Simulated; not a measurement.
C3H7BO can be A, `CB(C)C=O`, or B, `BC(C)C=O`.

Computed with an electronic-structure code on PBE0-D4/def2-TZVP structures; ΔE is electronic, products minus reactants. CCSD(T)/CBS adds triple-zeta CCSD(T) − MP2 to the extrapolated MP2 energy (def2 sets, frozen cores). DFT in def2-TZVPP. Each species was taken in one conformer, which may not be the lowest.

Question: Which is lower in electronic energy at CCSD(T)/CBS, and by how much? (An estimate is asked.)

Answer: The calculation gave: A, by 15.7 kcal/mol.

Question: Give E(B) − E(A) in kcal/mol with PBE-D4, MP2/def2-TZVPP, BLYP-D4, HF/def2-TZVPP, PBE0-D4, r2SCAN-D4, ωB97M-V. (Best estimate.)

Answer: The calculation gave: PBE-D4 14.3, MP2/def2-TZVPP 13.5, BLYP-D4 18.1, HF/def2-TZVPP 21.4, PBE0-D4 14.3, r2SCAN-D4 15.3, ωB97M-V 15.3. None reverses the order clearly.

Question: Does the order hold for the free energy at 298.15 K (harmonic terms from PBE0-D4)? (Best estimate.)

Answer: the program gave: Yes: G(B) − G(A) = +18.7 kcal/mol, for one conformer each. Modes under 60 cm⁻¹, often nearly free rotors, make the harmonic entropy too high.

Largest T1 diagnostic: 0.014.

At CCSD(T), def2-SVP lies −1.5 kcal/mol from the extrapolated value and def2-TZVPP −0.4 kcal/mol. From BLYP to BHLYP (50 % exact exchange), in def2-TZVPP and without D4, E(B) − E(A) moves by −0.8 kcal/mol.

Wall times of runs on species here (12 atoms): BLYP-D4/def2-TZVPP single point (2 runs), 2.1 to 6 s each; r2SCAN-D4/def2-TZVPP single point (2 runs), 4.9 to 9.5 s each; wB97M-V/def2-TZVPP single point (2 runs), 11 to 20 s each; PBE0-D4/def2-TZVP vibrational analysis (2 runs), 2.3 to 4.7 min each. They ran on 4 threads of Arm Neoverse V1 or Intel Xeon at 2.5 GHz. The hosts were shared, and the program was a development build.
